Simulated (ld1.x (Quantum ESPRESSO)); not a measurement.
## Plane-wave convergence, PAW potential for selenium

selenium (Se), PAW, made with ld1.x (Quantum ESPRESSO) 7.5 (PBE, non-relativistic). Core [Ne], reference 3s2 3p6 3d10 4s2 4p4. Waves: 3s (bound): rcut 0.75, rcutus 0.90 bohr; 4s (bound): rcut 0.75, rcutus 0.90 bohr; 3p (bound): rcut 0.80, rcutus 1.05 bohr; 4p (bound): rcut 0.80, rcutus 1.05 bohr; 3d (bound): rcut 0.95, rcutus 1.15 bohr; 3d channel at 0.65 Ry: rcut 0.95, rcutus 1.15 bohr. Local part: all-electron potential smoothed inside 1.10 bohr (lloc = -2). Core correction: Bessel-smoothed model core, default radius (core density twice the valence density). Augmentation charge: PSQ, inside the norm-conserving radii.

The pseudo-atom Hamiltonian at the reference potential is diagonalised in spherical Bessel functions j_l(qr) that vanish at 20 bohr, with q² up to the cutoff. All-electron valence levels (Ry): 3s -15.1543, 4s -1.2289, 3p -11.1265, 4p -0.4812, 3d -4.0034.

Task: How do the lowest levels (Ry) of each channel move with the cutoff, and are there ghosts?

Result:

```
cutoff (Ry)      s #1     s #2      p #1     p #2    p #3     d #1    d #2    f #1    f #2  Σ f·Δε (mRy)
          8  -10.1431  -0.5175   -4.3042  -0.0420  0.0629   0.0146  0.0796  0.1159  0.2448       94322.1
         15  -12.8574  -0.8072   -8.1170  -0.1523  0.0456  -1.2261  0.0682  0.1159  0.2448       52588.1
         21  -14.1107  -0.9758   -9.5007  -0.2128  0.0409  -2.5577  0.0673  0.1159  0.2448       27884.4
         35  -14.9257  -1.1185  -10.8249  -0.2999  0.0360  -3.6540  0.0668  0.1159  0.2448        6713.2
         50  -15.1217  -1.1793  -11.0666  -0.3355  0.0343  -3.9446  0.0666  0.1159  0.2448        1699.9
         60  -15.1451  -1.1972  -11.1068  -0.3530  0.0336  -3.9832  0.0666  0.1159  0.2448         921.2
         90  -15.1532  -1.2242  -11.1250  -0.4274  0.0305  -4.0025  0.0664  0.1159  0.2448         250.3
        120  -15.1539  -1.2291  -11.1261  -0.4786  0.0286  -4.0031  0.0662  0.1159  0.2448          21.8
        180  -15.1543  -1.2294  -11.1265  -0.4809  0.0285  -4.0035  0.0662  0.1159  0.2448           4.7
        230  -15.1544  -1.2295  -11.1266  -0.4814  0.0285  -4.0036  0.0662  0.1159  0.2448           1.2
        350  -15.1544  -1.2295  -11.1266  -0.4815  0.0284  -4.0036  0.0662  0.1159  0.2448           0.2
        400  -15.1544  -1.2295  -11.1266  -0.4815  0.0284  -4.0036  0.0662  0.1159  0.2448           0.0
```

Result: no extra level below or beside the all-electron valence levels (s, p, d, f tested); 10 mRy is reached at 160 Ry and 1 mRy at 260 Ry.

Test run stopped at test 1 of 7 (negative rho).

Cost: the calculation behind this took 1.8 s on one thread (processor not recorded).
